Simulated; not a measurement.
The numbers below are computed, except where a source is named.
The nobelium ion No4+, configuration [Xe] 4f14 5d10 5f12 6s1.75 6p6 6d0.25 (fractional occupations, a model configuration). Level of theory: scalar-relativistic Kohn-Sham, exchange-only r2SCAN, spin-polarised, spherical densities, finite nucleus; open shells are filled with parallel spins first (spin-orbit coupling, left out, can overturn this in heavy ions); meta-GGA in the generalised Kohn-Sham scheme; Fermi nuclear charge, rms radius 5.9 fm (estimated from 0.836 A^(1/3) + 0.57 fm) (a radial shooting solver on a logarithmic mesh with Libxc functionals).

Unscreened Slater integrals over Kohn-Sham orbitals (hartree). They are taken over the spin-up orbitals. Empty in this configuration: 7s.

| integral | value |
|---|---|
| F0(6d,6d) | 0.44139 |
| F2(6d,6d) | 0.23846 |
| F4(6d,6d) | 0.16057 |
| F0(6d,5f) | 0.54232 |
| F2(6d,5f) | 0.17476 |
| F4(6d,5f) | 0.091127 |
| G1(6d,5f) | 0.080903 |
| G3(6d,5f) | 0.066118 |
| G5(6d,5f) | 0.051439 |
| F0(6d,6p) | 0.50379 |
| F2(6d,6p) | 0.24843 |
| G1(6d,6p) | 0.27687 |
| G3(6d,6p) | 0.17493 |
| F0(6d,6s) | 0.52804 |
| G2(6d,6s) | 0.13674 |
| F0(6d,7s) | 0.37192 |
| G2(6d,7s) | 0.13041 |
| F0(5f,5f) | 0.93842 |
| F2(5f,5f) | 0.47016 |
| F4(5f,5f) | 0.30897 |
| F6(5f,5f) | 0.22767 |
| F0(5f,6p) | 0.71096 |
| F2(5f,6p) | 0.30325 |
| G2(5f,6p) | 0.17856 |
| G4(5f,6p) | 0.13545 |
| F0(5f,6s) | 0.82366 |
| G3(5f,6s) | 0.24115 |
| F0(5f,7s) | 0.42254 |
| G3(5f,7s) | 0.025526 |
| F0(6p,6p) | 0.61880 |
| F2(6p,6p) | 0.34029 |
| F0(6p,6s) | 0.67557 |
| G1(6p,6s) | 0.41455 |
| F0(6p,7s) | 0.40103 |
| G1(6p,7s) | 0.047556 |
| F0(6s,6s) | 0.76116 |
| F0(6s,7s) | 0.41309 |
| G0(6s,7s) | 0.020560 |
| F0(7s,7s) | 0.33539 |

Derived for the open shells (J is the average intra-shell exchange parameter used in DFT+U). 5f: F4/F2 = 0.657, F6/F2 = 0.484, J = (286 F2 + 195 F4 + 250 F6)/6435 = 0.03910 hartree. 6d: Racah B = F2/49 - 5 F4/441 = 0.003046 hartree, C = 35 F4/441 = 0.01274 hartree, C/B = 4.18, F4/F2 = 0.673, J = (F2 + F4)/14 = 0.02850 hartree.

Timing: the run behind this took 0.42 s on one thread of Arm Neoverse N1. The host was shared with other jobs, which can slow a run.
